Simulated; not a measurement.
The numbers below are computed, except where a source is named.
Np XIX, configuration [Xe] 4f14 5d7. Level of theory: non-relativistic Kohn-Sham, LB94 model potential, spin-polarised, spherical densities, point nucleus; open shells are filled with parallel spins first (spin-orbit coupling, left out, can overturn this in heavy ions); relativity is left out, which matters for an element this heavy (a radial shooting solver on a logarithmic mesh with Libxc functionals).

Normalised radial functions P(r) = r R(r), r in bohr:

r            5p up  5p down
0.0006167   0.0008   0.0008
0.000803    0.0013   0.0013
0.001054    0.0023   0.0023
0.001373    0.0038   0.0038
0.001802    0.0064   0.0064
0.002346    0.0106   0.0106
0.003079    0.0176   0.0177
0.004009    0.0286   0.0287
0.005263    0.0464   0.0466
0.006853    0.0729   0.0733
0.008995    0.1132   0.1138
0.01181     0.1700   0.1709
0.01537     0.2410   0.2423
0.02018     0.3239   0.3256
0.02628     0.3942   0.3963
0.03449     0.4173   0.4195
0.04491     0.3400   0.3417
0.05895     0.1153   0.1158
0.07676    -0.2186  -0.2198
0.1007     -0.5272  -0.5300
0.1312     -0.5439  -0.5468
0.1722     -0.1073  -0.1078
0.2242      0.5424   0.5453
0.2943      0.8347   0.8389
0.3832      0.3210   0.3224
0.503      -0.7166  -0.7205
0.655      -1.3771  -1.3802
0.8597     -1.2337  -1.2307
1.119      -0.6469  -0.6431
1.469      -0.1836  -0.1824
1.913      -0.0268  -0.0267
2.511      -0.0015  -0.0015

5p up: eigenvalue -541.25 eV, 3 radial nodes at r = 0.0650, 0.180, 0.419 bohr, <r> = 0.742 bohr, 90 % of the charge inside 1.04 bohr. 5p down: eigenvalue -539.85 eV, 3 radial nodes at r = 0.0650, 0.180, 0.419 bohr, <r> = 0.740 bohr, 90 % of the charge inside 1.04 bohr.

The calculation behind this took 0.46 s (wall time) on one thread (processor not recorded).
